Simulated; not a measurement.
Consider the redistribution: `[SiH3]/C=C/Cl` + `O/[C]([AlH2])=C\Cl` → `O/C([SiH3])=C\Cl` + `[AlH2]/[CH]=C/Cl`.

Gas-phase electronic energies from the program, PBE0-D4/def2-TZVP geometries. CBS: MP2 limit from def2 TZ/QZ plus the TZ coupled-cluster correction, frozen cores. Double bonds are as drawn, so ΔE can hold a change between cis and trans. DFT in def2-TZVPP. B3LYP here is the variant with VWN-RPA as its local correlation; programs differ in this. Each species was taken in one conformer, which may not be the lowest.

Q: Is it downhill or uphill in electronic energy at CCSD(T)/CBS, and by how much? (Estimate.)

A: The calculation gave: Nearly level: ΔE = -0.3 kJ/mol.

Q: What do these levels give: r2SCAN-D4, ωB97M-V, B2PLYP, PBE, r2SCAN, PBE0, B3LYP, MP2/def2-TZVPP, SCS-MP2/def2-TZVPP, HF/def2-QZVPP, HF/CBS(def2), CCSD/CBS(def2)? (Best estimate.)

A: the program gave: r2SCAN-D4 -0.6, ωB97M-V -0.6, B2PLYP -0.4, PBE 0.7, r2SCAN -0.5, PBE0 0.0, B3LYP 0.0, MP2/def2-TZVPP -1.0, SCS-MP2/def2-TZVPP -0.8, HF/def2-QZVPP -1.3, HF/CBS(def2) -1.3, CCSD/CBS(def2) -0.3 kJ/mol.

Largest T1 diagnostic among the species: 0.013.

Wall-clock times of runs on species here (8 to 10 atoms): PBE0-D4/def2-TZVPP single point (4 runs), 1.5 to 3.8 s each on 2 to 4 threads; PBE0-D4/def2-TZVP vibrational analysis (2 runs), 97 s to 2.5 min each on 2 threads. They ran on AMD EPYC 9R45 or Arm Neoverse V2. The hosts were shared with other jobs. The program was a development build.
